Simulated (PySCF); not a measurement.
CH₃AlF₂, charge +1, doublet, at a GFN2-xTB geometry (such geometries of metal compounds can be far from the true shape) (a state made from the parent by changing its charge; the spin is typed, not shown lowest), atoms displaced at random by about 0.08 Å a coordinate.

The PySCF input:
```python
from pyscf import gto, scf, dft

mol = gto.M(
    atom='''
Al    0.082895    0.119644   -0.100159
C    -1.569701   -1.073600   -0.108243
H    -1.099161   -1.867992   -0.777135
H    -2.252684   -0.485444   -0.437094
H    -1.633935   -1.404304    1.017991
F    -0.311203    1.811976   -0.497975
F     1.378186   -0.540956    0.708641
''',
    basis='6-31g',
    charge=1,
    spin=1,
    verbose=4,
)

mf = dft.UKS(mol)
mf.xc = 'tpss'
mf.kernel()
g = mf.nuc_grad_method()
grad = g.kernel()
```

**Question.** What is the computed Mulliken (on the basis functions themselves) charges in atom order (TPSS/6-31G, gradient (PySCF))?

**Answer.** Al1 1.41, C2 -0.66, H3 0.30, H4 0.31, H5 0.32, F6 -0.32, F7 -0.37

**Question.** Estimate the total energy that TPSS/6-31G, gradient returns for this input.

**Answer.** -481.7011 Eh

**Question.** What <S^2> does TPSS/6-31G, gradient give?

**Answer.** 0.754

**Question.** Estimate the number of basis functions that TPSS/6-31G, gradient returns for this input.

**Answer.** 46

These values belong to the state on which the SCF converged, which isn't shown to be the lowest.
